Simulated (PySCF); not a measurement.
# Structure revision by computed shifts

A compound C$_{4}$H$_{5}$Cl$_{2}$FSi gives the data below (simulated from a calculation) and was assigned the structure `C[SiH2]C#CC(F)(Cl)Cl`.

13C{1H} NMR (computed): δ 138.0 (C), 118.2 (C), 77.5 (C), 6.0 (CH3).

1H NMR (600 MHz, computed): δ 4.60 (m, 2H), 2.19 (s, 3H).

Calculated, not measured (PySCF): NMR shieldings at PBE0/pcSseg-1/GIAO, structure optimised with GFN2-xTB. Isolated molecule, rapidly exchanging positions averaged, non-relativistic Hamiltonian, one computed conformer.

References, each an isolated molecule treated in the same way: TMS for 1H, 13C.

Q: Compare with the shifts computed for the proposed structure, pairing carbons in order of shift.

A: Numbering as in the mapped SMILES `[CH3:1][SiH2:2][C:3]#[C:4][C:5]([F:6])([Cl:7])[Cl:8]`. Each H is labelled by its parent atom.

```tsv
atom	computed for proposal	given list	difference
C5	119.7	138.0	-18.3
C3	104.8	118.2	-13.4
C4	104.6	77.5	+27.1
C1	-5.6	6.0	-11.6
```

The rms difference is 18.6 ppm and the largest +27.1 ppm at C4 (alkyne carbon). The proposal doesn't fit.

Q: Which isomer fits?

A: SMILES CC#C[SiH2]C(F)(Cl)Cl.

1. Carbon types of the structure: 3 × C, 1 × CH3, leaving 2 H on heteroatoms.
2. δC 138.0: fully substituted sp3 carbon bonded to 2 Cl and F and Si; 3 electronegative neighbours deshield it.
3. δC 118.2, 77.5: alkyne carbon.
4. δC 6.0: propargylic methyl carbon; saturated and bonded to C and H only.
5. δH 4.60: hydrogen on a silicon bonded to 2 C.

This is the structure that produced the data.

Carbons that carry Cl, above all several Cl atoms, come out too deshielded, partly because spin–orbit coupling is missing. Splittings by 19F in the carbon and heteronuclear signals aren't shown, as no couplings were computed. Shifts are as computed. Against solution values, carbons near 30 ppm lie about +3 ppm off and those near 130 ppm about +5 ppm; carbons on Cl a further +6 ppm. Of 1309 compounds with measured shifts, 239 miss one by over three times the rms of a fit or turn the order of signals round; such compounds aren't used in these exercises. No couplings were computed; multiplicities are counted from neighbouring protons, with m where these are inequivalent, close in shift, in a saturated or five-membered ring or joined by F or P, and br s for small geminal =CH2 splittings.

Cost: of two timed runs behind this (PBE0/pcSseg-1 NMR shielding; inputs of 13 atoms), the shorter took 47 s of wall time and the longer 51 s, on one thread of Arm Neoverse N1. The hosts were shared with other jobs, which can slow a run.
